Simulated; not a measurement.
The numbers below are computed, except where a source is named.
Question: Cf12+, 86 electrons, occupied as [Hg] 5f4 6p2. Code: a radial shooting solver on a logarithmic mesh with Libxc functionals. Model: scalar-relativistic Kohn-Sham, PBE, spin-polarised, spherical densities, finite nucleus; open shells are filled with parallel spins first (spin-orbit coupling, left out, can overturn this in heavy ions); Fermi nuclear charge, rms radius 5.84 fm (estimated from 0.836 A^(1/3) + 0.57 fm). Some entries of the table are withheld. Estimate them.

| orbital | occ. | eigenvalue (hartree) | <r^2> (bohr^2) |
|---|---|---|---|
| 1s up | 1 | -4986.889 | 0.0002180 |
| 1s down | 1 | -4986.883 | 0.0002180 |
| 2s up | 1 | -962.1756 | 0.003227 |
| 2s down | 1 | -962.1719 | 0.003227 |
| 2p up | 3 | -782.1139 | 0.002992 |
| 2p down | 3 | -782.1085 | 0.002992 |
| 3s up | 1 | -253.6821 | 0.02069 |
| 3s down | 1 | -253.6503 | 0.02069 |
| 3p up | 3 | -204.4138 | 0.02278 |
| 3p down | 3 | -204.3800 | 0.02278 |
| 3d up | 5 | -165.6782 | 0.01908 |
| 3d down | 5 | -165.6509 | 0.01908 |
| 4s up | 1 | -72.70382 | 0.09409 |
| 4s down | 1 | -72.68083 | 0.09410 |
| 4p up | 3 | -56.63382 | 0.1117 |
| 4p down | 3 | -56.61353 | 0.1117 |
| 4d up | 5 | -41.88233 | 0.1209 |
| 4d down | 5 | -41.85960 | 0.1208 |
| 4f up | 7 | -26.79465 | 0.1153 |
| 4f down | 7 | -26.76161 | 0.1152 |
| 5s up | 1 | -22.48883 | 0.3841 |
| 5s down | 1 | -22.38797 | 0.3826 |
| 5p up | 3 | -17.31713 | 0.4874 |
| 5p down | 3 | -17.19293 | 0.4847 |
| 5d up | 5 | (1) | 0.6344 |
| 5d down | 5 | (2) | 0.6292 |
| 6s up | 1 | -8.86374 | 1.479 |
| 6s down | 1 | -8.66294 | 1.485 |
| 5f up | 4 | -7.33606 | 0.9714 |
| 6p up | 2 | -7.22812 | (3) |
| 5f down | 0 | -7.15974 | 0.9641 |
| 6p down | 0 | -7.04040 | (4) |

Answer: 
(1) 5d up eigenvalue (hartree): -12.21745
(2) 5d down eigenvalue (hartree): -12.06970
(3) 6p up <r^2> (bohr^2): 1.927
(4) 6p down <r^2> (bohr^2): 1.954

Cost: the run behind this took 0.32 s (wall time) on one thread (processor not recorded).
